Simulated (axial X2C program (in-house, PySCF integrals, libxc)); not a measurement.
**Levels of FlC⁺ by electron attachment to FlC²⁺ (EOM-EA-CCSD)**

Computed with an in-house all-electron X2C program for linear molecules (integrals from PySCF): two-component X2C with atomic mean-field Coulomb and Gaunt terms, Gaussian nuclei, basis Fl dyall-acv3z, C dyall-av3z with contracted cores.

R = 2.099 Å (0.920 times 2.281 Å, the PBE0 minimum at charge 1 for the lowest determinant).

Levels of FlC⁺ obtained by attaching an electron to FlC²⁺:

```
  Ω  binding energy (eV)  above lowest (cm⁻¹)                attached spinor  one-particle weight
3/2               15.859                    0             84% C pπ, 8% Fl pπ                 0.87
1/2               15.555                 2452  50% C pπ, 27% C pσ, 10% Fl pσ                 0.88
1/2               13.424                19636   57% Fl pπ, 14% C pσ, 8% C dπ                 0.93
3/2               10.455                43584  72% Fl pπ, 13% C dπ, 10% C pπ                 0.65
```

This point took 52 s on 1 thread of Arm Neoverse N1 (shared host).

Reference electrons by ω block (each with its −ω partner): 1/2: 32, 3/2: 17, 5/2: 8, 7/2: 2. 16 electrons of FlC²⁺ correlated (inner shells frozen), 92 natural virtual spinors (a truncated set); levels can be off by some tenths of an eV. Roots sought by Ω: (1/2: 5, 3/2: 4, 5/2: 2, 7/2: 1); rows need 60 % one-particle weight and stop where some Ω has no more roots. Missing are any skipped roots, higher Ω and states of a further excitation; these come out far too high here and may in truth be low or lowest. T1 of the reference 0.030 (Lee–Taylor). The reference was not checked to be the lowest state of its species. Number of frozen shells: Fl 6 s, 5 p, 3 d, 2 f; C 1 s. Large amplitudes in the reference (orbital relaxation or multireference character) lower the reliability.
